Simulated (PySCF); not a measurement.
Isomers of C6H13NO2Si, mass 159.072 u with the commonest isotopes. Method used: PBE0/pcSseg-1 in PySCF (dipole) on a GFN2-xTB geometry, gas phase. One conformer each, none proved a minimum here; rigid rotors.

Problem. Order these by out-of-plane moment Σ m c² = (Ia + Ib − Ic)/2, smallest first.
A. `[CH3:1][CH:2]([CH3:3])[C@@H:4]1[CH2:5][Si@@H:6]([C:7]([NH2:8])=[O:9])[O:10]1` with C1–C2–C4–C5 167°, C5–Si6–C7–N8 77°, Si6–C7–N8–H 176° and 6°, C2–C4–C5–Si6 -110°, C4–C5–Si6–C7 -115°, C5–Si6–O10–C4 8°, C2–C4–O10–Si6 111°
B. `[CH3:1][C:2](=[O:3])[NH:4][SiH:5]1[CH2:6][CH2:7][O:8][CH2:9][CH2:10]1` with C1–C2–N4–Si5 -178°, C2–N4–Si5–C6 178°, N4–Si5–C6–C7 163°, Si5–C6–C7–O8 -58°, C6–C7–O8–C9 74°, C7–O8–C9–C10 -72°
C. `[H]/[N:10]=[CH:9]/[C:6]([SiH2:5][C:3]([O:2][CH3:1])=[O:4])([CH3:7])[CH3:8]` with C1–O2–C3–O4 0°, O2–C3–Si5–C6 119°, C3–Si5–C6–C7 66°, Si5–C6–C9–N10 -96°
D. `[CH2:1]=[CH:2][O:3][SiH2:4][CH2:5][C:6](=[O:7])[N:8]([CH3:9])[CH3:10]` with C1–C2–O3–Si4 0°, C2–O3–Si4–C5 180°, O3–Si4–C5–C6 178°, Si4–C5–C6–O7 5°, C5–C6–N8–C9 2°

Solution. D (8.40 u·Å²), B (36.82 u·Å²), A (52.25 u·Å²), C (104.73 u·Å²).

Problem. Order these by dipole moment, largest first.
A. `[CH2:1]=[CH:2][O:3][SiH2:4][CH2:5][C:6](=[O:7])[N:8]([CH3:9])[CH3:10]` with C1–C2–O3–Si4 0°, C2–O3–Si4–C5 180°, O3–Si4–C5–C6 178°, Si4–C5–C6–O7 5°, C5–C6–N8–C9 2°
B. `[CH3:1][CH:2]([CH3:3])[C@@H:4]1[CH2:5][Si@@H:6]([C:7]([NH2:8])=[O:9])[O:10]1` with C1–C2–C4–C5 167°, C5–Si6–C7–N8 77°, Si6–C7–N8–H 176° and 6°, C2–C4–C5–Si6 -110°, C4–C5–Si6–C7 -115°, C5–Si6–O10–C4 8°, C2–C4–O10–Si6 111°
C. `[H]/[N:10]=[CH:9]/[C:6]([SiH2:5][C:3]([O:2][CH3:1])=[O:4])([CH3:7])[CH3:8]` with C1–O2–C3–O4 0°, O2–C3–Si5–C6 119°, C3–Si5–C6–C7 66°, Si5–C6–C9–N10 -96°

Solution. A (4.33 D), B (3.18 D), C (1.50 D).

Problem. Order these by rotational constant C, smallest first.
A. `[CH2:1]=[CH:2][O:3][SiH2:4][CH2:5][C:6](=[O:7])[N:8]([CH3:9])[CH3:10]` with C1–C2–O3–Si4 0°, C2–O3–Si4–C5 180°, O3–Si4–C5–C6 178°, Si4–C5–C6–O7 5°, C5–C6–N8–C9 2°
B. `[H]/[N:10]=[CH:9]/[C:6]([SiH2:5][C:3]([O:2][CH3:1])=[O:4])([CH3:7])[CH3:8]` with C1–O2–C3–O4 0°, O2–C3–Si5–C6 119°, C3–Si5–C6–C7 66°, Si5–C6–C9–N10 -96°
C. `[CH3:1][CH:2]([CH3:3])[C@@H:4]1[CH2:5][Si@@H:6]([C:7]([NH2:8])=[O:9])[O:10]1` with C1–C2–C4–C5 167°, C5–Si6–C7–N8 77°, Si6–C7–N8–H 176° and 6°, C2–C4–C5–Si6 -110°, C4–C5–Si6–C7 -115°, C5–Si6–O10–C4 8°, C2–C4–O10–Si6 111°
D. `[CH3:1][C:2](=[O:3])[NH:4][SiH:5]1[CH2:6][CH2:7][O:8][CH2:9][CH2:10]1` with C1–C2–N4–Si5 -178°, C2–N4–Si5–C6 178°, N4–Si5–C6–C7 163°, Si5–C6–C7–O8 -58°, C6–C7–O8–C9 74°, C7–O8–C9–C10 -72°

Solution. A (407.2 MHz), C (514.2 MHz), D (551.3 MHz), B (642.4 MHz).

| SMILES | point group | Ia (u·Å²) | Ib (u·Å²) | Ic (u·Å²) | κ | μa (D) | μb (D) | μc (D) |
| --- | --- | --- | --- | --- | --- | --- | --- | --- |
| CC(C)[C@@H]1C[Si@@H](C(N)=O)O1 | C1 | 169.21 | 918.08 | 982.79 | -0.97 | 2.32 | 0.95 | 1.95 |
| C=CO[SiH2]CC(=O)N(C)C | C1 | 135.23 | 1122.54 | 1240.96 | -0.97 | 3.16 | 2.96 | 0.11 |
| [H]/N=C/C(C)(C)[SiH2]C(=O)OC | C1 | 277.85 | 718.32 | 786.71 | -0.90 | 1.30 | 0.70 | 0.22 |
| CC(=O)N[SiH]1CCOCC1 | C1 | 181.86 | 808.47 | 916.70 | -0.93 | 1.40 | 2.76 | 1.13 |

Timing: 4 timed runs behind this (PBE0/pcSseg-1 NMR shielding; inputs of 23 atoms) took 65 s to 3 min of wall time each, on one thread of various Arm Neoverse and Intel Xeon processors. The hosts were shared with other jobs.
